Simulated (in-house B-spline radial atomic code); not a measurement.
**Ionising the mendelevium ion Md³⁺ with different functionals**

Computed with a B-spline radial code for spherical atoms: four-component Dirac-Coulomb Hamiltonian, Fermi nucleus of rms radius 5.89206 fm, spin-restricted, spherical fractional occupations for the functionals. The ionisation energy is the difference of two self-consistent energies, [Rn] 5f12 → [Rn] 5f11, without Breit or QED terms; ε is the level of the shell that loses the electron (mean over j). The electron is taken from both j subshells in proportion to 2j + 1, so the result is a j average, not the step between ground levels.

Hybrids are left out here: with spherical fractional occupations of an open shell their exact exchange keeps a self-interaction that integer-occupation calculations don't have.

| method | rung | ΔSCF (eV) | -ε(5f) (eV) |
| --- | --- | --- | --- |
| LDA VWN5 | LDA | 44.04 | 35.71 |
| relativistic LDA | LDA | 44.23 | 35.89 |
| LDA PW92 | LDA | 44.03 | 35.70 |
| LDA exchange-only | LDA | 42.24 | 33.96 |
| PBE | GGA | 43.76 | 35.43 |
| PBEsol | GGA | 43.79 | 35.46 |
| BLYP | GGA | 43.53 | 35.22 |
| RPBE | GGA | 43.70 | 35.36 |
| PW91 | GGA | 43.84 | 35.50 |
| BP86 | GGA | 43.84 | 35.51 |
| AM05 | GGA | 43.81 | 35.47 |
| OLYP | GGA | 44.13 | 35.73 |

How do they compare with the NIST value?

NIST lists 40.0 eV ± 0.4 (semi-empirical, ground level to ground level). Errors run from +2.24 to +4.23 eV. The correlated functionals all miss on the same side by more than they spread, so the cause is common to them (Breit-QED terms, spin polarisation, the choice among j levels, multiplet and fine-structure energies, or a listed next ion that isn't the cheapest removal here) and closeness doesn't rank the functionals.

Timing: 12 timed runs behind this needed 2.4 to 2.7 s of wall time each (median 2.5 s), on one thread (processor not recorded).
